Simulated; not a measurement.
Problem. Am0.5+, 94.5 electrons, occupied as [Hg] 5f(up 3.5, down 3.5) 7s2 6p(up 2.75, down 2.75) (fractional occupations, a model configuration). Calculated with a radial shooting solver on a logarithmic mesh with Libxc functionals: scalar-relativistic Kohn-Sham, BLYP, spin-polarised, spherical densities, finite nucleus; Fermi nuclear charge, rms radius 5.9048 fm. Some entries of the table are withheld. Estimate them.

orbital,occ.,eigenvalue (Ry),<1/r> (bohr^-1),<r> (bohr)
1s,2,-9217.810,130.0,0.01301
2s,2,(1),30.67,0.05460
2p,6,-1434.445,25.17,0.05131
3s,2,-445.4457,11.27,0.1409
3p,6,-359.7562,9.739,0.1459
3d,10,-288.7870,9.001,(2)
4s,2,-115.7879,4.932,0.3041
4p,6,-87.81899,4.304,0.3288
4d,10,-60.85227,3.888,0.3406
4f,14,-32.73154,3.548,0.3338
5s,2,-26.24390,2.250,0.6262
5p,6,-17.44771,1.932,0.7065
5d,10,-8.50971,1.610,0.8243
6s,2,-4.06537,0.9550,1.383
6p,5.5,-2.00434,0.7457,1.732
5f,7,-0.51833,1.021,1.329
7s,2,-0.50425,0.3317,3.766

Solution. 
(1) 2s eigenvalue (Ry): -1745.381
(2) 3d <r> (bohr): 0.1329

The calculation behind this took 0.45 s of wall time on one thread (processor not recorded).
